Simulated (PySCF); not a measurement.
## Telling isomers of C$_{5}$H$_{9}$O$_{2}$P apart by NMR

Equivalent nuclei averaged, a single conformation, gas phase, relativity neglected. Coordinates at the GFN2-xTB level; NMR shieldings at PBE0/pcSseg-1/GIAO; PySCF 2.14.

References, each an isolated molecule treated in the same way: 1H, 13C vs TMS. Splittings of carbon signals by F and P are missing where no couplings were computed. Where no couplings were computed, multiplicities follow the n + 1 count of equivalent neighbours, and m marks all less simple cases (inequivalent or close neighbours, rings, F or P nearby). Shifts are as computed. Against solution values, carbons near 30 ppm lie about +3 ppm off and those near 130 ppm about +5 ppm. Of 1211 compounds with measured shifts, 218 miss one by over three times the rms of a fit or turn the order of signals round; such compounds aren't used in these exercises.

(1) Tabulate the signals of `C=C[P@@](C)(=O)C(C)=O`, `CC(=O)P1(=O)CCC1`, `C=C(C)PC(=O)OC`, `C=CP(C)C(=O)OC` and their relative energies.

(2) What is the quickest way to tell C=C[P@@](C)(=O)C(C)=O from CC(=O)P1(=O)CCC1?

(3) What is the quickest way to tell CC(=O)P1(=O)CCC1 from C=CP(C)C(=O)OC?

(4) What is the quickest way to tell C=C(C)PC(=O)OC from C=CP(C)C(=O)OC?

Answers

(1) 
```json
{"SMILES": "C=C[P@@](C)(=O)C(C)=O", "carbon types": "1×C 1×CH 1×CH2 2×CH3", "δC": "228.6, 143.7, 140.2, 33.2, 15.9", "δH": "6.92 (m, 1H), 6.67 (m, 1H), 6.24 (m, 1H), 2.75 (m, 3H), 1.45 (m, 3H)", "E rel. (kcal/mol)": "3.6"}
{"SMILES": "CC(=O)P1(=O)CCC1", "carbon types": "1×C 3×CH2 1×CH3", "δC": "227.3, 42.4, 34.8, 12.3", "δH": "2.78 (m, 3H), 2.67 (m, 2H), 2.54 (m, 2H), 1.82 (m, 1H), 1.68 (m, 1H)", "E rel. (kcal/mol)": "0.0"}
{"SMILES": "C=C(C)PC(=O)OC", "carbon types": "2×C 1×CH2 2×CH3", "δC": "185.6, 150.3, 126.2, 53.8, 24.8", "δH": "5.68 (m, 1H), 5.56 (m, 1H), 4.81 (m, 1H), 3.88 (s, 3H), 2.37 (m, 3H)", "E rel. (kcal/mol)": "14.6"}
{"SMILES": "C=CP(C)C(=O)OC", "carbon types": "1×C 1×CH 1×CH2 2×CH3", "δC": "187.2, 148.7, 125.7, 53.7, 10.0", "δH": "7.05 (m, 1H), 5.92 (m, 1H), 5.51 (m, 1H), 3.93 (s, 3H), 1.47 (m, 3H)", "E rel. (kcal/mol)": "11.9"}
```

Energies are electronic energies at PBE0/pcSseg-1 on these geometries, without zero-point or thermal terms, each for the one conformer computed, which needn't be the lowest.

(2) Count the carbon signals: 5 against 4. The first has a terminal =CH2 carbon at 143.7 ppm, the second an sp3 CH2 bonded to P at 42.4 ppm. Their most deshielded carbons lie at 228.6 and 227.3 ppm. In the proton spectra the most deshielded non-exchanging signals are 6.92 (m, 1H) and 2.78 (m, 3H).

(3) Count the carbon signals: 4 against 5. The first has an sp3 CH2 bonded to P at 42.4 ppm, the second an alkene CH at 148.7 ppm. Their most deshielded carbons lie at 227.3 and 187.2 ppm. In the proton spectra the most deshielded non-exchanging signals are 2.78 (m, 3H) and 7.05 (m, 1H).

(4) Both give the same number of carbon signals, but DEPT or the intensities differ. The first has a fully substituted alkene carbon (C) at 150.3 ppm, the second an alkene CH at 148.7 ppm. Their most deshielded carbons lie at 185.6 and 187.2 ppm. In the proton spectra the most deshielded non-exchanging signals are 5.68 (m, 1H) and 7.05 (m, 1H).

Time and hardware: 4 timed runs behind this (PBE0/pcSseg-1 NMR shielding; inputs of 17 atoms) needed 26 s to 1.8 min of wall time each, on one thread of AMD EPYC 7R43 or Arm Neoverse V2 (where recorded). Some hosts were shared, so the times are rough.
